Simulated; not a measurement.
Species: Hs II. Configuration: [Rn] 5f14 6d3 7s2 7p2 (not the ground configuration).

All-electron calculation, scalar-relativistic Kohn-Sham, PBEsol, spin-polarised, spherical densities, finite nucleus; open shells are filled with parallel spins first (spin-orbit coupling, left out, can overturn this in heavy ions); Fermi nuclear charge, rms radius 5.97 fm (estimated from 0.836 A^(1/3) + 0.57 fm). Program: a radial shooting solver on a logarithmic mesh with Libxc functionals.

Energy parts (eV):
| part | energy |
|---|---|
| total | -1156885.53 |
| kinetic | 1485575.72 |
| electron-nucleus | -3040832.15 |
| Hartree | 415414.66 |
| exchange-correlation | -17043.75 |

Orbitals (lengths in bohr, moments of r in powers of bohr):
1s up: occ. 1; eigenvalue (eV) -174088.7; <r> 0.01051
1s down: occ. 1; eigenvalue (eV) -174088.7; <r> 0.01051
2s up: occ. 1; eigenvalue (eV) -34824.38; <r> 0.04410
2s down: occ. 1; eigenvalue (eV) -34824.28; <r> 0.04410
2p up: occ. 3; eigenvalue (eV) -26842.77; <r> 0.04359
2p down: occ. 3; eigenvalue (eV) -26842.67; <r> 0.04359
3s up: occ. 1; eigenvalue (eV) -9244.732; <r> 0.1147
3s down: occ. 1; eigenvalue (eV) -9244.686; <r> 0.1147
3p up: occ. 3; eigenvalue (eV) -7102.667; <r> 0.1232
3p down: occ. 3; eigenvalue (eV) -7102.620; <r> 0.1232
3d up: occ. 5; eigenvalue (eV) -5696.870; <r> 0.1133
3d down: occ. 5; eigenvalue (eV) -5696.795; <r> 0.1133
4s up: occ. 1; eigenvalue (eV) -2592.100; <r> 0.2450
4s down: occ. 1; eigenvalue (eV) -2592.009; <r> 0.2450
4p up: occ. 3; eigenvalue (eV) -1897.712; <r> 0.2720
4p down: occ. 3; eigenvalue (eV) -1897.626; <r> 0.2720
4d up: occ. 5; eigenvalue (eV) -1362.327; <r> 0.2808
4d down: occ. 5; eigenvalue (eV) -1362.228; <r> 0.2808
4f up: occ. 7; eigenvalue (eV) -849.8211; <r> 0.2679
4f down: occ. 7; eigenvalue (eV) -849.7266; <r> 0.2679
5s up: occ. 1; eigenvalue (eV) -655.8326; <r> 0.4873
5s down: occ. 1; eigenvalue (eV) -655.6235; <r> 0.4874
5p up: occ. 3; eigenvalue (eV) -427.2226; <r> 0.5601
5p down: occ. 3; eigenvalue (eV) -427.0364; <r> 0.5601
5d up: occ. 5; eigenvalue (eV) -236.0904; <r> 0.6370
5d down: occ. 5; eigenvalue (eV) -235.8916; <r> 0.6367
6s up: occ. 1; eigenvalue (eV) -122.8940; <r> 1.024
6s down: occ. 1; eigenvalue (eV) -121.9677; <r> 1.019
6p up: occ. 3; eigenvalue (eV) -65.0471; <r> 1.279
6p down: occ. 3; eigenvalue (eV) -63.3917; <r> 1.270
5f up: occ. 7; eigenvalue (eV) -60.9598; <r> 0.8007
5f down: occ. 7; eigenvalue (eV) -60.5059; <r> 0.7966
6d up: occ. 3; eigenvalue (eV) -20.7289; <r> 1.833
7s up: occ. 1; eigenvalue (eV) -20.5536; <r> 2.450
6d down: occ. 0; eigenvalue (eV) -18.3590; <r> 1.826
7s down: occ. 1; eigenvalue (eV) -18.1150; <r> 2.472
7p up: occ. 2; eigenvalue (eV) -10.2687; <r> 3.352
7p down: occ. 0; eigenvalue (eV) -8.2761; <r> 3.483

The highest occupied level is 7p up at -10.269 eV. The configuration is held as typed, so some empty levels lie below it. The spin density at the nucleus is -75.1 e/bohr^3 (1s -2.4, 2s -5.5, 3s 2.7, 4s 3.5, 5s 1.3, 6s -106.9, 7s 32.2). The density falls to 0.001 e/bohr^3 at r = 4.80 bohr. Summed over all electrons, <r^2> = 84.22 bohr^2, which gives a Langevin (diamagnetic) susceptibility term of -66.7 x 10^-6 cm^3/mol.

The run behind this took 0.49 s (wall time) on one thread (processor not recorded).
